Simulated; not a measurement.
Reactions of H$_{7}$NO$_{2}$Si$_{2}$, SMILES `N[SiH](O)[SiH2]O`.

Isolated molecules relaxed with PBE0-D4/def2-TZVP; ΔE leaves out vibrations. CBS: MP2 limit from def2 TZ/QZ plus the TZ coupled-cluster correction, frozen cores. This one scheme is used for every species. def2 core potentials past Kr. For In, Sn outer-core shells are correlated without core-valence functions, which leaves a few kJ/mol of doubt a bond. One conformer a species, not always the lowest.

**Question.** Order these by ΔE at CCSD(T)/CBS, lowest first. (Estimate.)
A. `N[SiH](O)[SiH2]O` + `C=C[Si](N)(O)O` → `N[SiH](O)[Si](N)(O)O` + `C=C[SiH2]O`
B. `N[SiH](O)[SiH2]O` + `F[SiH2][SnH3]` → `O[SiH2][SiH2][SnH3]` + `N[SiH](O)F`
C. `N[SiH](O)[SiH2]O` → `O[SiH2]O` + `N[SiH]`
D. `N[SiH](O)[SiH2]O` + H₂ → `O[SiH2][SiH2]O` + NH₃
E. `N[SiH](O)[SiH2]O` + H–F → `N[SiH](O)[SiH2]F` + H₂O
F. `N[SiH](O)[SiH2]O` + `FC([SiH3])B[SiH3]` → `N[SiH](O)[SiH2][SiH3]` + `OBC(F)[SiH3]`
G. `N[SiH](O)[SiH2]O` + `C[O][In]([CH3])[Cl]` → `CO[SiH](O)[SiH2]O` + `[CH3][In]([NH2])[Cl]`
H. `N[SiH](O)[SiH2]O` + `N[SiH3]` → `N[SiH](O)N[SiH3]` + silanol

**Answer.** H (-23.1 kcal/mol), F (-18.6 kcal/mol), B (-15.8 kcal/mol), E (-8.9 kcal/mol), G (-4.7 kcal/mol), A (+0.4 kcal/mol), D (+11.6 kcal/mol), C (+32.9 kcal/mol).

Largest T1 diagnostic: 0.015, for `N[SiH]`.

Wall times of runs on species here (2 to 15 atoms): PBE0-D4/def2-TZVP relaxation (24 runs), 0.15 s to 2.4 min each on 2 to 4 threads, plus one NVIDIA H100 GPU for 4 of the runs; PBE0-D4/def2-TZVP vibrational analysis (16 runs), 0.15 s to 4 min each on 2 to 4 threads. They ran on various AMD EPYC, Arm Neoverse and Intel Xeon processors (where recorded). Some hosts and some GPUs were shared, and the program was a development build.
